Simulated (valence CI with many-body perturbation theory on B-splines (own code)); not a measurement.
## Sensitivity of CI+MBPT for La⁴⁴⁺

Computed by relativistic CI+MBPT: three valence electrons over a frozen Dirac-Fock core [Ne], a basis of 6 s, 6 p, 5 d, 3 f, 1 g functions for each j, with the one-electron correlation potential Σ1 (screened to all orders), the two-electron term Σ2, the three-electron term Σ3, Breit, model QED; selected single and double excitations, second order for the rest, scaled by the run's own slope (own B-spline code, finite nucleus).

No measured spectrum was set against this ion. As an estimate, large intervals hold to a few tenths of a per cent, small ones and those within an open d or f shell to about a per cent.

The reference run has the lowest level (3s^2 3p1/2) J=1/2 and an ionisation energy of 3517.00 eV. Its largest variational space holds 2757 state functions.

Levels are named by their leading jj configuration (3d3/2^4 stands for four electrons in 3d with j = 3/2), which in mixed levels can hold well under half, so a name can repeat and another be missing. Letters in brackets count levels of one name in rising energy.

Changed runs:
A. scale of Σ2 1 → 0.5
B. correlating orbitals by l 3 3 3 2 1 → 4 4 0 0 0; orbitals per symmetry with explicit Σ2 and valence Breit (the others get mean screening factors) 5 → 4
C. correlating orbitals by l 3 3 3 2 1 → 4 4 3 0 0; orbitals per symmetry with explicit Σ2 and valence Breit (the others get mean screening factors) 5 → 2
D. box radius (bohr) 1.8731 → 0.71 (bad on purpose)

Excitation energies of the reference run in cm⁻¹, and shifts in cm⁻¹:

```tsv
Level	Reference	A	B	C
(3s^2 3p3/2) J=3/2	857556	-213	-23	-58
(3s 3p1/2^2) J=1/2	891081	-48	-151	+44
(3s 3p1/2 3p3/2) J=3/2 [a]	1591960	-973	-1151	-573
(3s 3p1/2 3p3/2) J=5/2	1690440	-550	-266	-63
(3s 3p1/2 3p3/2) J=3/2 [b]	1822840	+176	+413	+244
(3s 3p1/2 3p3/2) J=1/2	1888280	+1743	+951	+529
(3s^2 3d3/2) J=3/2	2200630	+2207	+2216	+2339
(3s^2 3d5/2) J=5/2	2316960	+436	+547	+981
(3s 3p3/2^2) J=5/2	2573710	+647	+1063	+1166
(3p1/2^2 3p3/2) J=3/2	2723550	+684	+323	+123
(3s 3p3/2^2) J=1/2	2750030	+669	+1445	+901
(3s 3p3/2^2) J=3/2	2791110	+1873	+1505	+901
Ionisation energy (eV)	3517.00	+0.07	-0.18	-0.08
```

Run D: It gave no result. The program said: "need at least one array to concatenate".

Timing: 4 timed runs behind this (1 unconverged or failed) lasted 4.8 to 13 s of wall time each, on one thread of Intel Xeon Platinum 8488C (Sapphire Rapids). The hosts were shared with other jobs, which can slow a run.
